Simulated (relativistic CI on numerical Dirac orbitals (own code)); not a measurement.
Ir²⁸⁺: computed level list

Calculated at this level of theory: Dirac-Coulomb-Breit CI, separate exchange-only KLI orbitals for each configuration, a model potential for QED, unscaled Slater integrals (own radial code, finite nucleus).

Configuration list (outside the closed core [Ar] 3d10): 4s2 4p6 4d10 4f3, 4s2 4p6 4d9 4f4, 4s2 4p6 4d10 4f2 5s, 4s2 4p6 4d10 4f2 5p, 4s2 4p6 4d10 4f 5s2, 4s2 4p6 4d10 4f 5s 5p, 4s2 4p5 4d10 4f4, 4s2 4p6 4d10 4f2 5d, 4s2 4p6 4d10 4f 5p2, 4s2 4p6 4d10 4f 5s 5d, 4s2 4p6 4d9 4f3 5s, 4s 4p6 4d10 4f4, 4s2 4p6 4d9 4f2 5s2, 4s2 4p6 4d10 4f 5p 5d, 4s2 4p6 4d10 4f2 5f, 4s2 4p4 4d10 4f5, 4s2 4p6 4d9 4f3 5p, 4s2 4p6 4d10 4f2 6s, 4s2 4p6 4d10 4f 5d2, 4s2 4p6 4d10 4f2 5g, 4s2 4p6 4d10 4f2 6p, 4s2 4p6 4d10 4f2 6d, 4s2 4p5 4d10 4f2 5s2, 4p6 4d10 4f5, 4s2 4p5 4d10 4f3 5s, 4s2 4p6 4d10 4f2 7s, 4s2 4p6 4d10 4f2 6g, 4s 4p6 4d10 4f2 5s2, 4p6 4d10 4f4 5s. Levels of other configurations are missing.

The lowest level is 4s2 4p6 4d10 4f3 4I°_9/2, with 80 % of that term; Hund's rules for 4s2 4p6 4d10 4f3 give 4I° with J = 9/2, in agreement.

| No. | Configuration | Term | J | E (cm⁻¹) | % | Next component (%) |
| --- | --- | --- | --- | --- | --- | --- |
| 1 | 4s2 4p6 4d10 4f3 | 4I° | 9/2 | 0 | 80 | 18 2H° |
| 2 | 4s2 4p6 4d10 4f3 | 4I° | 11/2 | 27564 | 94 | 6 2H° |
| 3 | 4s2 4p6 4d10 4f3 | 4F° | 3/2 | 41375 | 59 | 29 2D° |
| 4 | 4s2 4p6 4d10 4f3 | 4I° | 13/2 | 49675 | 88 | 10 2K° |
| 5 | 4s2 4p6 4d10 4f3 | 2H° | 9/2 | 54544 | 34 | 34 2G° |
| 6 | 4s2 4p6 4d10 4f3 | 4F° | 5/2 | 59397 | 60 | 21 4G° |
| 7 | 4s2 4p6 4d10 4f3 | 4S° | 3/2 | 67640 | 58 | 24 2P° |
| 8 | 4s2 4p6 4d10 4f3 | 4I° | 15/2 | 67878 | 73 | 24 2K° |
| 9 | 4s2 4p6 4d10 4f3 | 2G° | 7/2 | 67974 | 46 | 44 4F° |
| 10 | 4s2 4p6 4d10 4f3 | 4G° | 5/2 | 68667 | 64 | 26 4F° |
| 11 | 4s2 4p6 4d10 4f3 | 4G° | 7/2 | 81735 | 67 | 25 4F° |
| 12 | 4s2 4p6 4d10 4f3 | 2K° | 13/2 | 89032 | 84 | 11 4I° |
| 13 | 4s2 4p6 4d10 4f3 | 4F° | 9/2 | 89162 | 59 | 26 2H° |
| 14 | 4s2 4p6 4d10 4f3 | 2H° | 11/2 | 90716 | 64 | 23 4G° |
| 15 | 4s2 4p6 4d10 4f3 | 2D° | 3/2 | 98416 | 29 | 24 4S° |
| 16 | 4s2 4p6 4d10 4f3 | 2P° | 1/2 | 100529 | 59 | 41 4D° |
| 17 | 4s2 4p6 4d10 4f3 | 2G° | 7/2 | 101724 | 49 | 29 4F° |
| 18 | 4s2 4p6 4d10 4f3 | 4G° | 9/2 | 103670 | 81 | 17 2H° |
| 19 | 4s2 4p6 4d10 4f3 | 2L° | 15/2 | 104954 | 47 | 31 2K° |
| 20 | 4s2 4p6 4d10 4f3 | 2D° | 5/2 | 106646 | 44 | 39 4D° |
| 21 | 4s2 4p6 4d10 4f3 | 2H° | 11/2 | 113568 | 62 | 26 2I° |
| 22 | 4s2 4p6 4d10 4f3 | 2D° | 3/2 | 117112 | 40 | 35 4D° |
| 23 | 4s2 4p6 4d10 4f3 | 2D° | 5/2 | 121523 | 73 | 16 4D° |
| 24 | 4s2 4p6 4d10 4f3 | 4G° | 11/2 | 127423 | 52 | 43 2I° |
| 25 | 4s2 4p6 4d10 4f3 | 2H° | 9/2 | 128783 | 39 | 36 2G° |
| 26 | 4s2 4p6 4d10 4f3 | 4D° | 1/2 | 134061 | 59 | 41 2P° |
| 27 | 4s2 4p6 4d10 4f3 | 2I° | 13/2 | 139654 | 94 | 6 2K° |
| 28 | 4s2 4p6 4d10 4f3 | 4D° | 7/2 | 141220 | 90 | 7 2F° |
| 29 | 4s2 4p6 4d10 4f3 | 2D° | 3/2 | 141525 | 46 | 23 2P° |
| 30 | 4s2 4p6 4d10 4f3 | 2L° | 15/2 | 142182 | 50 | 45 2K° |
| 31 | 4s2 4p6 4d10 4f3 | 2L° | 17/2 | 143913 | 100 |  |
| 32 | 4s2 4p6 4d10 4f3 | 2H° | 9/2 | 145810 | 58 | 28 2G° |
| 33 | 4s2 4p6 4d10 4f3 | 2F° | 5/2 | 155763 | 52 | 33 4D° |
| 34 | 4s2 4p6 4d10 4f3 | 2D° | 3/2 | 165035 | 55 | 23 2P° |
| 35 | 4s2 4p6 4d10 4f3 | 2H° | 11/2 | 168827 | 64 | 23 2I° |
| 36 | 4s2 4p6 4d10 4f3 | 2F° | 7/2 | 182582 | 84 | 6 4D° |
| 37 | 4s2 4p6 4d10 4f3 | 2D° | 5/2 | 187303 | 59 | 27 2F° |
| 38 | 4s2 4p6 4d10 4f3 | 2G° | 9/2 | 193584 | 91 | 8 2H° |
| 39 | 4s2 4p6 4d10 4f3 | 2G° | 7/2 | 197289 | 85 | 14 2F° |
| 40 | 4s2 4p6 4d10 4f3 | 2F° | 7/2 | 264632 | 88 | 9 2G° |
| 41 | 4s2 4p6 4d10 4f3 | 2F° | 5/2 | 271791 | 99 |  |
| 42 | 4f2(3H) 5s | 4H | 7/2 | 1226345 | 88 | 10 2G |
| 43 | 4f2(3H) 5s | 4H | 9/2 | 1232584 | 52 | 33 2H |
| 44 | 4f2(3F) 5s | 4F | 3/2 | 1248360 | 86 | 13 2D |
| 45 | 4f2(3F) 5s | 4F | 5/2 | 1253560 | 59 | 25 2F |

Energies count from the lowest computed level; ° marks odd parity. Percentages are summed over parent terms; the parents shown are those of the largest component, closed shells are left out there.

The mean weight of the leading LS term, summed over parents, in these 45 levels is 66 %, and that of the leading jj configuration (from the same eigenvectors) 73 %.

At this charge energies of transitions that change n are usually good to better than 1 %, and those within a shell (Δn = 0) to a few per cent. Terms inside the open d or f shell come out 10 to 20 % too wide with unscaled integrals.

LS names give the leading component of a level, which can be under half, so a name can repeat, a term be missing and a line seem to break the LS rules.

The run behind this needed 17 s of wall time on one thread (processor not recorded).
